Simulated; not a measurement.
Ag13+, 34 electrons, occupied as [Ar] 3d10 4s2 4p4.

All-electron calculation, Dirac Kohn-Sham, PBE, spin-unpolarised, spherical densities, finite nucleus; open shells fill j = l - 1/2 first; Fermi nuclear charge, rms radius 4.5454 fm. Program: a radial shooting solver on a logarithmic mesh with Libxc functionals.

Energy parts (hartree):
| part | energy |
|---|---|
| total | -5259.40841 |
| kinetic | 5507.68915 |
| electron-nucleus | -12379.06333 |
| Hartree | 1751.13618 |
| exchange-correlation | -139.17041 |

Orbitals (lengths in bohr, moments of r in powers of bohr; r(max) is where P^2 peaks):
| orbital | occ. | eigenvalue (hartree) | <r^4> | r(max) |
|---|---|---|---|---|
| 1s1/2 | 2 | -941.3076 | 4.452e-06 | 0.02016 |
| 2s1/2 | 2 | -147.9376 | 0.0007881 | 0.1141 |
| 2p1/2 | 2 | -138.2764 | 0.0005132 | 0.08818 |
| 2p3/2 | 4 | -131.8289 | 0.0005914 | 0.09243 |
| 3s1/2 | 2 | -35.71564 | 0.03599 | 0.3318 |
| 3p1/2 | 2 | -31.87672 | 0.03537 | 0.3181 |
| 3p3/2 | 4 | -30.72254 | 0.03950 | 0.3279 |
| 3d3/2 | 4 | -23.95658 | 0.03463 | 0.2703 |
| 3d5/2 | 6 | -23.72177 | 0.03584 | 0.2731 |
| 4s1/2 | 2 | -12.97000 | 0.8416 | 0.7856 |
| 4p1/2 | 2 | -11.62530 | 0.9830 | 0.8060 |
| 4p3/2 | 2 | -11.36578 | 1.066 | 0.8246 |

The highest occupied level is 4p3/2 at -309.28 eV. The density falls to 0.001 e/bohr^3 at r = 1.95 bohr.

Run time: the run behind this needed 0.08 s (wall time) on one thread (processor not recorded).
